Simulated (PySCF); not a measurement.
A series of related compounds: SMILES CCOP1(=O)OCCO1, C4H9O4P; `O=P1(OC)OCCO1`, C3H7O4P; `O1P(OC(C)C)(=O)OCC1`, C5H11O4P; `O=P1(OC2CC2)OCCO1`, C5H9O4P; `O=P1(OC2CCC2)OCCO1`, C6H11O4P; SMILES CCO[P@@]1(=O)OC[C@H](C)O1, C5H11O4P; `CCCOP1(=O)OCCO1`, C5H11O4P.

All values are calculated (PySCF 2.14.0 with density-fitted response routines): GIAO PBE0/pcSseg-1 shieldings, GFN2-xTB structure. Non-relativistic Hamiltonian, averaged over atoms made equivalent by symmetry, fast rotation or ring inversion, no solvent model, one conformer.

Chemical shifts δ = σref − σ; 31P against H3PO4, all at this level.

Task: How does the 31P shift change along the series?

Result: 
| compound | change | δ (ppm) | HOMO–LUMO gap (eV) |
| --- | --- | --- | --- |
| CCOP1(=O)OCCO1 | base | 17.9 | 9.31 |
| COP1(=O)OCCO1 | C2H5 replaced by CH3 | 18.0 | 9.31 |
| CC(C)OP1(=O)OCCO1 | C2H5 replaced by iPr | 16.6 | 9.26 |
| O=P1(OC2CC2)OCCO1 | C2H5 replaced by cPr | 11.2 | 8.88 |
| O=P1(OC2CCC2)OCCO1 | C2H5 replaced by cBu | 15.4 | 9.16 |
| CCO[P@@]1(=O)OC[C@H](C)O1 | H replaced by CH3 | 19.0 | 9.39 |
| CCCOP1(=O)OCCO1 | C2H5 replaced by nPr | 18.1 | 9.29 |

Run times: 7 timed runs behind this (PBE0/pcSseg-1 NMR shielding; inputs of 15 to 22 atoms) needed 43 s to 2.5 min of wall time each (median 1.7 min), on one thread (processor not recorded).
